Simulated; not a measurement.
Sr3+, 35 electrons, occupied as [Ar] 3d10 4s2 4p5 (the NIST ground configuration). Calculated with a radial shooting solver on a logarithmic mesh with Libxc functionals: scalar-relativistic Kohn-Sham, TASK exchange with Perdew-Wang LDA correlation, spin-polarised, spherical densities, finite nucleus; open shells are filled with parallel spins first (spin-orbit coupling, left out, can overturn this in heavy ions); meta-GGA in the generalised Kohn-Sham scheme; Fermi nuclear charge, rms radius 4.224 fm.

Normalised radial functions P(r) = r R(r), r in bohr:

```
   r/bohr * 4s up, o 4s down, + 4p up (the largest magnitude, 0.938, reaches the edge; | marks zero, & curves that meet)
 0.001319                             +&
 0.001952                             +&
 0.002888                             + &
 0.004274                             +  &
 0.006275                             +   &
 0.009287                             |+   &
  0.01374                             |+   &
  0.02034                             | +   &
   0.0301                             |  + &
  0.04455                             |&    +
  0.06593                         &   |       +
   0.0968                    &        |       +
   0.1433                     &       |    +
    0.212                         +   |&
   0.3138                +            |            &
   0.4643                   +         |          &
   0.6872                    &        |     +
    1.017  &                          |                      +
    1.493    &                        |                         +
     2.21                  &          |             +
     3.27                           & |  +
     4.84                             &
```

4s up: eigenvalue -71.862 eV, 3 radial nodes at r = 0.0500, 0.203, 0.593 bohr, <r> = 1.33 bohr, 90 % of the charge inside 1.94 bohr. 4s down: eigenvalue -70.518 eV, 3 radial nodes at r = 0.0500, 0.203, 0.592 bohr, <r> = 1.34 bohr, 90 % of the charge inside 1.95 bohr. 4p up: eigenvalue -51.936 eV, 2 radial nodes at r = 0.181, 0.611 bohr, <r> = 1.48 bohr, 90 % of the charge inside 2.18 bohr.

The run behind this needed 0.26 s on one thread (processor not recorded).
